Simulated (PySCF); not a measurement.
Isomers of C3H6N2Si.

All values: CAM-B3LYP/def2-SVPD (PySCF) at GFN2-xTB geometries, gas phase, one conformer each. Core orbitals are frozen in the response; Δα² is half the sum of the squared differences of the principal polarisabilities.

(1) Rank by mean static polarisability, lowest first.
A. `[CH3:1][SiH2:2]/[N:3]=[CH:4]/[C:5]#[N:6]` with C1–Si2–N3–C4 119°
B. `[SiH3]n1cccn1`
C. `[N:1]#[C:2][SiH:3]1[CH2:4][NH:5][CH2:6]1` with C2–Si3–C4–N5 126°, Si3–C4–N5–C6 -20°, C4–N5–C6–Si3 20°, C2–Si3–C6–N5 -126°
D. `[CH3:1][SiH2:2]/[N:3]=[CH:4]\[C:5]#[N:6]` with C1–Si2–N3–C4 -118°

(2) Rank by HOMO energy, lowest first.
A. `c1[nH]cc(n1)[SiH3]`
B. `[CH2:1]=[N:2][CH2:3][SiH2:4][C:5]#[N:6]` with C1–N2–C3–Si4 112°, N2–C3–Si4–C5 177°
C. `[SiH3]n1cccn1`
D. `[CH:1]#[C:2][Si@H:3]([NH2:4])[N:5]=[CH2:6]` with C2–Si3–N4–H -86° and 55°, C2–Si3–N5–C6 -15°
E. `[N:1]#[C:2][CH2:3]/[CH:4]=[N:5]\[SiH3:6]` with C2–C3–C4–N5 116°
F. `[CH3:1][SiH2:2]/[N:3]=[CH:4]/[C:5]#[N:6]` with C1–Si2–N3–C4 119°

## Answers

(1) C (10.36 Å³), B (10.58 Å³), D (10.96 Å³), A (11.30 Å³).

(2) F (-9.39 eV), B (-9.23 eV), E (-8.82 eV), C (-8.56 eV), D (-8.39 eV), A (-8.13 eV).

All values together:

| SMILES | μ (D) | HOMO (eV) | LUMO (eV) | α (Å³) | Δα (Å³) |
| --- | --- | --- | --- | --- | --- |
| N#CC/C=N\[SiH3] | 3.44 | -8.82 | -0.09 | 10.83 | 4.87 |
| [SiH3]c1c[nH]cn1 | 4.12 | -8.13 | 1.11 | 10.87 | 5.17 |
| C[SiH2]/N=C/C#N | 4.03 | -9.39 | -1.28 | 11.30 | 6.63 |
| N#C[SiH]1CNC1 | 2.86 | -8.32 | -0.07 | 10.36 | 3.43 |
| [SiH3]n1ccnc1 | 3.69 | -8.09 | 0.80 | 10.47 | 4.54 |
| C#C[Si@H](N)N=C | 2.02 | -8.39 | 0.24 | 10.89 | 4.08 |
| C/C=N/[SiH2]C#N | 5.25 | -8.87 | 0.01 | 10.89 | 4.70 |
| C=NC[SiH2]C#N | 3.84 | -9.23 | 0.11 | 10.91 | 5.65 |
| C[SiH2]/N=C\C#N | 2.31 | -9.38 | -1.30 | 10.96 | 4.91 |
| N#CC/C=N/[SiH3] | 3.49 | -8.94 | -0.07 | 11.01 | 5.49 |
| [SiH3]n1cccn1 | 1.98 | -8.56 | 1.07 | 10.58 | 4.81 |
| C/C=N\[SiH2]C#N | 5.50 | -8.81 | -0.02 | 10.72 | 4.39 |

Conformers: `[N:1]#[C:2][CH2:3]/[CH:4]=[N:5]\[SiH3:6]` with C2–C3–C4–N5 116°; `[CH3:1][SiH2:2]/[N:3]=[CH:4]/[C:5]#[N:6]` with C1–Si2–N3–C4 119°; `[N:1]#[C:2][SiH:3]1[CH2:4][NH:5][CH2:6]1` with C2–Si3–C4–N5 126°, Si3–C4–N5–C6 -20°, C4–N5–C6–Si3 20°, C2–Si3–C6–N5 -126°; `[CH:1]#[C:2][Si@H:3]([NH2:4])[N:5]=[CH2:6]` with C2–Si3–N4–H -86° and 55°, C2–Si3–N5–C6 -15°; `[CH3:1]/[CH:2]=[N:3]/[SiH2:4][C:5]#[N:6]` with C2–N3–Si4–C5 121°; `[CH2:1]=[N:2][CH2:3][SiH2:4][C:5]#[N:6]` with C1–N2–C3–Si4 112°, N2–C3–Si4–C5 177°; `[CH3:1][SiH2:2]/[N:3]=[CH:4]\[C:5]#[N:6]` with C1–Si2–N3–C4 -118°; `[N:1]#[C:2][CH2:3]/[CH:4]=[N:5]/[SiH3:6]` with C2–C3–C4–N5 -123°; `[CH3:1]/[CH:2]=[N:3]\[SiH2:4][C:5]#[N:6]` with C2–N3–Si4–C5 -117°.

Time and hardware: 12 timed runs behind this (TDDFT CAM-B3LYP/def2-SVPD; inputs of 12 atoms) took 34 to 50 s of wall time each (median 42 s), on one thread of various Arm Neoverse and Intel Xeon processors (where recorded). Some hosts were shared with other jobs.
